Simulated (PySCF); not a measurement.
# Computed structure and properties of [Ra(NC)]+

System: [Ra(NC)]+ (singlet); start: template (C∞v). Method: PySCF 2.14.0, RKS PBE, Ra CRENBL with ECP78, N def2-SVP, C def2-SVP; non-relativistic Hamiltonian with scalar-relativistic core potentials where named; density fitting; no spin-orbit coupling.

Input of the relaxation:

```python
mol = gto.M(atom='''
Ra     0.00000    -0.00000    -0.33349
N      0.00000     0.00000     2.35421
C      0.00000     0.00000     3.53421''',
    basis={'Ra': 'CRENBL', 'N': 'def2-SVP', 'C': 'def2-SVP'},
    ecp={'Ra': 'CRENBL'},
    charge=1, spin=0)
mf = dft.RKS(mol, xc='PBE')
mf.grids.atom_grid = (50, 194)
mf = mf.density_fit()  # fitting sets: Ra AutoAux, N def2-universal-JKFIT, C def2-universal-JKFIT
mf.conv_tol = 1e-08; mf.max_cycle = 55
mf.kernel(dm0)  # dm0: converged density of the start geometry
# quasi-Newton relaxation in Cartesian coordinates to a largest gradient under 0.00045 Eh/bohr, steps kept in the point group
```

Run from Python with OMP_NUM_THREADS=2; the lines above give its settings. Where DIIS fails, smearing, a level shift and second-order steps follow.
It took 5.6 s on 2 threads of Intel(R) Xeon(R) Platinum 8375C CPU @ 2.90GHz (Ice Lake) (shared host), from the converged density of the start.

Course of the relaxation:

```csv
step,energy above end (eV),largest force component within the symmetry (eV/Å)
0,0.2188,3.419
1,0.0977,1.830
2,0.0065,1.059
3,0.0001,0.059
4,0.0000,0.015
```

Relaxed geometry (C∞v):

```xyz
3

Ra    0.0000    0.0000   -0.1939
N     0.0000    0.0000    2.2745
C     0.0000    0.0000    3.4743
```

| contact | Å |
| --- | --- |
| Ra1–N2 (NC) | 2.468 |

On the finer grid (75, 302):

| Property | Result |
| --- | --- |
| HOMO | -9.28 eV |
| LUMO | -7.16 eV |
| Dipole about the centre of mass | 9.30 D |
| Set of Mulliken populations of Ra1 outside the core potential | s 2.11, p 6.03, d 0.36 |
| D3(BJ) dispersion energy (not in the energies) | -0.072 eV |

```json
{"atom": "Ra1", "Mulliken (e)": "1.49", "Löwdin (e)": "1.36", "spin (e)": "0.00"}
{"atom": "N2", "Mulliken (e)": "-0.40", "Löwdin (e)": "-0.33", "spin (e)": "0.00"}
{"atom": "C3", "Mulliken (e)": "-0.09", "Löwdin (e)": "-0.03", "spin (e)": "0.00"}
```

On the grid (50, 194), as all that follows. Harmonic modes: a minimum; lowest 85 cm⁻¹ (negative: unstable), highest 2034 cm⁻¹, zero-point energy 0.158 eV.

Taking off one NC (charge -1, singlet; the rest: singlet) in vacuum, both parts rigid, costs 10.94 eV; the small basis without counterpoise inflates it. Most of it is the attraction of opposite charges; other ways to part are cheaper, and one spin state was tried for the rest.

Rigid scan of NC along the line from its metal:

| distance to N2 (Å) | energy (eV) |
| --- | --- |
| 2.17 | 0.691 |
| 2.27 | 0.270 |
| 2.37 | 0.059 |
| 2.47 | 0.000 |
| 2.57 | 0.049 |
| 2.67 | 0.173 |
| 2.87 | 0.552 |
| 3.17 | 1.221 |
| 3.57 | 2.021 |
| 4.07 | 2.758 |

One start shape was tried, so this needn't be the lowest isomer.
